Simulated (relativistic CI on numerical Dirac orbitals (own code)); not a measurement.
Line list: Electric-dipole lines, No⁵²⁺

Calculated at this level of theory: Dirac-Coulomb-Breit CI, KLI orbitals optimised for each configuration, model QED (radiative potential, 1s self-energy scaled to tabulated hydrogen-like ionisation energies), unscaled Slater integrals (own radial code, finite nucleus).

Configurations in the expansion (outside the closed core [Ar] 3d10): 4s²4p⁶4d¹⁰4f⁴, 4s²4p⁶4d¹⁰4f³5s, 4s²4p⁵4d¹⁰4f⁵, 4s²4p⁶4d¹⁰4f²5s², 4s4p⁶4d¹⁰4f⁵, 4s²4p⁶4d¹⁰4f²5s5p, 4s²4p⁶4d¹⁰4f³5d, 4s²4p⁶4d⁹4f³5s², 4s²4p⁶4d¹⁰4f²5p², 4s²4p⁶4d¹⁰4f³6s. Levels of other configurations are missing.

| λ vac (Å) | Lower | Upper | A (s⁻¹) | E lower (Ry) | E upper (Ry) |
| --- | --- | --- | --- | --- | --- |
| 19.507 | 4s²4p⁶4d¹⁰4f⁴ ³F2 [2] | 4s²4p⁶4d¹⁰4f³5s ³F°2 [181] | 4.39e+05 | 0.5051 | 47.2200 |
| 19.576 | 4s²4p⁶4d¹⁰4f⁴ ³H4 [1] | 4s²4p⁶4d¹⁰4f³5s ³G°3 [175] | 5.02e+05 | 0.0000 | 46.5504 |
| 19.592 | 4s²4p⁶4d¹⁰4f⁴ ³H4 [1] | 4s²4p⁶4d¹⁰4f³5s ³F°4 [174] | 1.90e+05 | 0.0000 | 46.5113 |
| 19.674 | 4s²4p⁶4d¹⁰4f⁴ ³H4 [1] | 4s²4p⁶4d¹⁰4f³5s ¹G°4 [173] | 7.64e+04 | 0.0000 | 46.3182 |
| 19.738 | 4s²4p⁶4d¹⁰4f⁴ ³H4 [1] | 4s²4p⁶4d¹⁰4f³5s ³D°3 [171] | 2.13e+05 | 0.0000 | 46.1691 |
| 19.777 | 4s²4p⁶4d¹⁰4f⁴ ³H4 [1] | 4s²4p⁶4d¹⁰4f³5s ³F°4 [170] | 9.53e+04 | 0.0000 | 46.0772 |
| 20.080 | 4s²4p⁶4d¹⁰4f⁴ ³F2 [2] | 4s²4p⁶4d¹⁰4f³5s ³F°3 [168] | 3.74e+05 | 0.5051 | 45.8869 |
| 20.103 | 4s²4p⁶4d¹⁰4f⁴ ⁵I4 [5] | 4s²4p⁶4d¹⁰4f³5s ³D°3 [180] | 3.83e+05 | 1.8708 | 47.2018 |
| 20.125 | 4s²4p⁶4d¹⁰4f⁴ ³F2 [2] | 4s²4p⁶4d¹⁰4f³5s ³D°1 [167] | 3.40e+05 | 0.5051 | 45.7865 |
| 20.184 | 4s²4p⁶4d¹⁰4f⁴ ³H4 [1] | 4s²4p⁶4d¹⁰4f³5s ³G°3 [152] | 2.25e+05 | 0.0000 | 45.1477 |
| 20.244 | 4s²4p⁶4d¹⁰4f⁴ ³H4 [1] | 4s²4p⁶4d¹⁰4f³5s ³F°3 [146] | 1.06e+06 | 0.0000 | 45.0138 |
| 20.299 | 4s²4p⁶4d¹⁰4f⁴ ³H4 [1] | 4s²4p⁶4d¹⁰4f³5s ⁵D°4 [142] | 4.63e+05 | 0.0000 | 44.8913 |
| 20.368 | 4s²4p⁶4d¹⁰4f⁴ ⁵I5 [3] | 4s²4p⁶4d¹⁰4f³5s ¹G°4 [173] | 7.99e+05 | 1.5773 | 46.3182 |
| 20.375 | 4s²4p⁶4d¹⁰4f⁴ ³F2 [2] | 4s²4p⁶4d¹⁰4f³5s ³S°1 [153] | 6.31e+05 | 0.5051 | 45.2304 |
| 20.396 | 4s²4p⁶4d¹⁰4f⁴ ⁵I5 [3] | 4s²4p⁶4d¹⁰4f³5s ³G°5 [172] | 2.07e+05 | 1.5773 | 46.2569 |
| 20.413 | 4s²4p⁶4d¹⁰4f⁴ ⁵I4 [5] | 4s²4p⁶4d¹⁰4f³5s ³F°4 [174] | 2.93e+05 | 1.8708 | 46.5113 |
| 20.414 | 4s²4p⁶4d¹⁰4f⁴ ³F2 [2] | 4s²4p⁶4d¹⁰4f³5s ⁵S°2 [151] | 2.96e+05 | 0.5051 | 45.1441 |
| 20.478 | 4s²4p⁶4d¹⁰4f⁴ ⁵I5 [3] | 4s²4p⁶4d¹⁰4f³5s ³F°4 [170] | 2.25e+05 | 1.5773 | 46.0772 |
| 20.502 | 4s²4p⁶4d¹⁰4f⁴ ⁵I4 [5] | 4s²4p⁶4d¹⁰4f³5s ¹G°4 [173] | 2.07e+06 | 1.8708 | 46.3182 |
| 20.530 | 4s²4p⁶4d¹⁰4f⁴ ⁵I4 [5] | 4s²4p⁶4d¹⁰4f³5s ³G°5 [172] | 4.15e+05 | 1.8708 | 46.2569 |
| 20.571 | 4s²4p⁶4d¹⁰4f⁴ ⁵I4 [5] | 4s²4p⁶4d¹⁰4f³5s ³D°3 [171] | 4.50e+05 | 1.8708 | 46.1691 |
| 20.697 | 4s²4p⁶4d¹⁰4f⁴ ⁵I5 [3] | 4s²4p⁶4d¹⁰4f³5s ³I°5 [162] | 5.28e+05 | 1.5773 | 45.6065 |
| 20.703 | 4s²4p⁶4d¹⁰4f⁴ ⁵I4 [5] | 4s²4p⁶4d¹⁰4f³5s ³F°3 [168] | 3.71e+05 | 1.8708 | 45.8869 |
| 20.713 | 4s²4p⁶4d¹⁰4f⁴ ³P0 [4] | 4s²4p⁶4d¹⁰4f³5s ³P°1 [161] | 1.11e+06 | 1.5787 | 45.5736 |
| 20.751 | 4s²4p⁶4d¹⁰4f⁴ ⁵F1 [6] | 4s²4p⁶4d¹⁰4f³5s ³F°2 [169] | 2.70e+06 | 1.9888 | 45.9027 |
| 20.765 | 4s²4p⁶4d¹⁰4f⁴ ⁵I5 [3] | 4s²4p⁶4d¹⁰4f³5s ³H°4 [157] | 5.66e+05 | 1.5773 | 45.4618 |
| 20.803 | 4s²4p⁶4d¹⁰4f⁴ ⁵I5 [3] | 4s²4p⁶4d¹⁰4f³5s ⁵G°5 [155] | 9.47e+05 | 1.5773 | 45.3827 |
| 20.806 | 4s²4p⁶4d¹⁰4f⁴ ⁵F1 [6] | 4s²4p⁶4d¹⁰4f³5s ³D°1 [167] | 4.90e+06 | 1.9888 | 45.7865 |
| 20.836 | 4s²4p⁶4d¹⁰4f⁴ ⁵I4 [5] | 4s²4p⁶4d¹⁰4f³5s ³I°5 [162] | 3.31e+05 | 1.8708 | 45.6065 |
| 20.951 | 4s²4p⁶4d¹⁰4f⁴ ³H4 [1] | 4s²4p⁶4d¹⁰4f³5s ⁵G°4 [128] | 4.27e+05 | 0.0000 | 43.4957 |

Terms are leading LS components. Brackets give the number of a level in order of energy, since labels repeat. The list gives strong lines, with weight on those to low levels, without lines whose two gauges differ by over a factor of 2.5, among the lowest 200 of 2929 levels, so that lines to higher ones, which can be the strongest, are missing. Levels whose partners in the same complex of configurations lie outside the list can be far off, and so can their lines. Rates are taken at the computed energies, electric ones in the length gauge.

At this charge energies of transitions that change n are usually good to better than 1 %, and those within a shell (Δn = 0) to a few per cent.

LS names give the leading component of a level, which can be under half, so a name can repeat, a term be missing and a line seem to break the LS rules.

Cost: the run behind this took 3 s (wall time) on one thread (processor not recorded).
